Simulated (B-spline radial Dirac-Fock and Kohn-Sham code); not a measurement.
# How core holes in Os⁺ decay

System: osmium as Os⁺, 1s2 2s2 2p6 3s2 3p6 3d10 4s2 4p6 4d10 4f14 5s2 5p6 5d5 6s2 (not the ground configuration).

These are calculated numbers from a radial finite-basis atomic code; the model is one-electron (LDA, Dirac) transition rates at Dirac-Fock energies.

Partial widths are in eV. Coster-Kronig decay leaves a hole in the same principal shell; its rates are the weakest part of the model, often 1.5 to 2.5 times too large and more for N holes. Holes without an open Auger channel, or with an unreliable SCF state, are not listed.

```
 hole  radiative  Auger  Coster-Kronig  total  fluorescence yield  lifetime (fs)
   1s       41.6   1.61              0   43.2               0.963         0.0152
   2s      0.933   1.95           6.96   9.84              0.0948         0.0669
2p1/2       1.60   2.84          0.702   5.14               0.311          0.128
2p3/2       1.42   3.67              0   5.09               0.279          0.129
   3s     0.0344   1.10           16.3   17.5             0.00197         0.0377
3p1/2     0.0367   1.19           11.2   12.4             0.00295         0.0529
3p3/2     0.0387   1.47           7.97   9.48             0.00408         0.0694
3d3/2     0.0465   1.93         0.0554   2.03                   ?              ?
3d5/2     0.0439   2.01              0   2.06              0.0214          0.320
   4s    0.00119  0.140           13.7   13.8            8.61e-05         0.0477
4p1/2    0.00200  0.138           12.2   12.3            0.000162         0.0535
4p3/2    0.00129  0.149           9.36   9.51            0.000135         0.0692
4d3/2    0.00154  0.164           7.29   7.46            0.000206         0.0882
4d5/2    0.00135  0.188           6.90   7.09            0.000190         0.0928
4f5/2   1.94e-06  0.126              0  0.126            1.54e-05           5.24
4f7/2   1.76e-06  0.125              0  0.125            1.41e-05           5.26
```

Q: What are the fluorescence yield and the lifetime of the 3d3/2 hole?

A: The yield is the radiative width over the total, 0.0230, and the lifetime is ħ/Γ = 0.325 fs.
